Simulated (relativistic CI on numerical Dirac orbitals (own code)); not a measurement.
## Hs30+: q coefficients and field-shift factors

Calculated at this level of theory: Dirac-Coulomb-Breit CI, separate exchange-only KLI orbitals for each configuration, derivatives by finite differences, unscaled Slater integrals, QED left out (own radial code, finite nucleus).

Configurations in the expansion (outside the closed core [Kr] 4d10 4f14 5s2): 5p6 5d10, 5p6 5d9 5f, 5p6 5d9 6s, 5p5 5d10 5f, 5p6 5d9 6p. Double excitations out of closed p, d and f shells are left out; levels of such configurations are missing from the list, as are those of other unlisted configurations, and high levels can miss mixing partners.

With x = (α/α₀)² − 1 an excitation energy changes as ω = ω₀ + qx; K = 2q/ω₀ is the relative enhancement. Terms are leading LS components, so labels can repeat. The field-shift factor is F = δν/δ⟨r²⟩ for the transition from the lowest level.

Lowest level 5p6 5d10 1S_0.

```
           Level  ω₀ (cm⁻¹)    q (cm⁻¹)         K  F (GHz/fm²)
5p6 5d9 5f 3P°_0    1437846      -11160   -0.0155          202
5p6 5d9 5f 3P°_1    1457171       -6327  -0.00868          206
5p6 5d9 5f 3H°_5    1483849      -11890    -0.016          206
5p6 5d9 5f 3D°_2    1485755       -8857   -0.0119          208
5p6 5d9 5f 3F°_3    1503315      -10760   -0.0143          209
5p6 5d9 5f 3G°_4    1507409      -11610   -0.0154          208
5p6 5d9 5f 3H°_6    1526516       35300    0.0463          230
5p6 5d9 5f 1D°_2    1532740       34750    0.0453          230
5p6 5d9 5f 3F°_4    1556292       35210    0.0452          233
5p6 5d9 5f 3G°_5    1567653       34690    0.0443          234
5p6 5d9 5f 3D°_3    1574666       34250    0.0435          234
5p6 5d9 5f 3D°_1    1616014       96590      0.12          249
 5p6 5d9 6s 3D_3    1636573  -1.302e+06     -1.59         7940
 5p6 5d9 6s 1D_2    1648000   -1.29e+06     -1.57         7880
5p6 5d9 5f 3H°_4    1709782      221100     0.259          279
5p6 5d9 5f 1D°_2    1721180      223200     0.259          282
5p6 5d9 5f 3G°_3    1754035      222500     0.254          283
5p6 5d9 5f 3D°_2    1756479      264600     0.301          303
5p6 5d9 5f 3H°_5    1775745      268700     0.303          305
5p6 5d9 5f 3F°_3    1793239      265600     0.296          307
5p6 5d9 5f 3G°_4    1797377      269000     0.299          307
 5p6 5d9 6s 3D_1    1870588  -1.065e+06     -1.14         8020
 5p6 5d9 6s 3D_2    1877984  -1.059e+06     -1.13         7980
```

At this charge energies of transitions that change n are usually good to better than 1 %, and those within a shell (Δn = 0) to a few per cent.
